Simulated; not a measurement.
Results of a calculation; reference values are marked as such.
All-electron atom: Sm III in [Xe] 4f6. Code: a radial shooting solver on a logarithmic mesh with Libxc functionals. Model: Dirac Kohn-Sham, PBE, spin-unpolarised, spherical densities, point nucleus; open shells fill j = l - 1/2 first.

Radial electron density D(r) = 4 pi r^2 rho(r):

r (bohr)   D(r) (e/bohr)
0.0009396          3.313
0.001094           4.262
0.001273           5.466
0.001482           6.983
0.001726           8.884
0.002009           11.25
0.002339           14.15
0.002701           17.49
0.003145           21.71
0.003661           26.70
0.004262           32.50
0.004961           39.08
0.005776           46.34
0.006724           54.06
0.007828           61.90
0.009113           69.39
0.01061            75.92
0.01235            80.88
0.01438            83.69
0.01674            84.07
0.01949            82.18
0.02268            78.85
0.02641            75.51
0.0305             74.03
0.03551            75.87
0.04133            81.95
0.04812            91.36
0.05602            101.3
0.06521            107.8
0.07592            107.6
0.08838            100.3
0.1029             89.73
0.1198             82.08
0.1394             82.13
0.1623             88.90
0.189              95.04
0.22               91.79
0.2561             76.54
0.2982             56.05
0.3444             41.83
0.4009             38.10
0.4667             42.30
0.5433             45.31
0.6325             41.33
0.7363             31.81
0.8572             21.97
0.9979             15.35
1.162              11.97
1.352              9.973
1.574              7.896
1.833              5.492
2.134              3.243
2.484              1.604
2.892             0.6619
3.367             0.2271
3.888            0.06925
4.526            0.01653
5.269           0.003359
6.134          0.0005885

D(r) has 4 maxima, at r = 0.0158, 0.0701, 0.197, 0.543 bohr, and minima at 0.0307, 0.129, 0.391 bohr, inside which lie 2.02, 11.16, 29.27 electrons.

Time and hardware: the calculation behind this took 0.24 s of wall time on one thread of Arm Neoverse N1. The host was shared with other jobs.
